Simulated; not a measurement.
Reactions of `C=C(Br)N[SiH3]`.

Calculated with an electronic-structure code (gas phase, PBE0-D4/def2-TZVP geometries, no zero-point term in ΔE). CCSD(T)/CBS is the MP2 limit (def2-TZVPP, def2-QZVPP) plus CCSD(T) − MP2 in def2-TZVPP, frozen cores. This one scheme is used for every species. For Br outer-core shells are correlated without core-valence functions, which leaves a few kJ/mol of doubt a bond. Scalar relativity is left out up to krypton. Each species was taken in one conformer, which may not be the lowest.

(1) Order these by ΔE at CCSD(T)/CBS, lowest first. (Estimate.)
A. `C=C(Br)N[SiH3]` → `CN(C)[Si]Br`
B. `C=C(Br)N[SiH3]` + `[AlH2][SH]` → `[AlH2][S][SiH3]` + `C=C(N)Br`
C. `C=C(Br)N[SiH3]` + HCl → `C=C(Cl)Br` + `N[SiH3]`
D. `C=C(Br)N[SiH3]` + `OPS` → `OP([SiH3])S` + `C=C(N)Br`
E. `C=C(Br)N[SiH3]` + H₂ → `C=CBr` + `N[SiH3]`

Largest T1 diagnostic: 0.014, for `OP([SiH3])S`.

Answers

(1) A (-125.5 kJ/mol), E (-54.7 kJ/mol), B (-9.8 kJ/mol), C (+34.1 kJ/mol), D (+42.1 kJ/mol).

Wall-clock times of runs on species here: PBE0-D4/def2-TZVP vibrational analysis (11 runs), 0.15 s to 3.2 min each. They ran on 2 to 4 threads of various AMD EPYC, Arm Neoverse and Intel Xeon processors (where recorded). Some shared hosts; development build.
